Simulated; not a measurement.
Results of a calculation; reference values are marked as such.
The niobium ion Nb+, configuration [Ar] 3d10 4s2 4p4 4d4 5s2 (not the ground configuration).

Level of theory: scalar-relativistic Kohn-Sham, r2SCAN, spin-polarised, spherical densities, finite nucleus; open shells are filled with parallel spins first (spin-orbit coupling, left out, can overturn this in heavy ions); meta-GGA in the generalised Kohn-Sham scheme; Fermi nuclear charge, rms radius 4.324 fm (a radial shooting solver on a logarithmic mesh with Libxc functionals).

Energy parts (hartree):
total: -3817.58400
kinetic: 3930.86459
electron-nucleus: -9172.35977
Hartree: 1542.57217
exchange-correlation: -118.66099

Orbitals (lengths in bohr, moments of r in powers of bohr; r(max) is where P^2 peaks):
orbital  occ.  eigenvalue (hartree)   <1/r>   r(max)      <r^4>
1s up       1             -693.5045   42.39  0.02349  8.005e-06
1s down     1             -693.4870   42.39  0.02349  8.004e-06
2s up       1             -98.05318   9.542   0.1331   0.001493
2s down     1             -98.02235   9.543   0.1331   0.001492
2p up       3             -87.54257   9.273   0.1065   0.001073
2p down     3             -87.50957   9.273   0.1065   0.001072
3s up       1             -17.13456   3.265   0.3947    0.07785
3s down     1             -17.11189   3.261   0.3950    0.07761
3p up       3             -13.66487   3.097   0.3888    0.08712
3p down     3             -13.63581   3.095   0.3892    0.08652
3d up       5              -8.01192   2.855   0.3352     0.1002
3d down     5              -7.96949   2.856   0.3357    0.09812
4s up       1              -2.90467   1.182    1.029      3.286
4s down     1              -2.64222   1.198    1.019      3.227
4p up       3              -1.97674   1.056    1.111      5.179
4p down     1              -1.70853   1.064    1.100      5.385
4d up       4              -0.65796  0.7785    1.366      21.01
5s up       1              -0.46964  0.4375    2.645      146.8
4d down     0              -0.43143  0.7114    1.382      42.27
5s down     1              -0.41856  0.3870    2.854      210.5
5p up       0              -0.27824  0.3575    3.160      328.5
5p down     0              -0.25908  0.3237    3.437      425.5

The highest occupied level is 5s down at -11.390 eV. The configuration is held as typed, so some empty levels lie below it. Summed over all electrons, <r^2> = 49.95 bohr^2, which gives a Langevin (diamagnetic) susceptibility term of -39.6 x 10^-6 cm^3/mol.

Run time: the calculation behind this needed 0.3 s of wall time on one thread (processor not recorded).
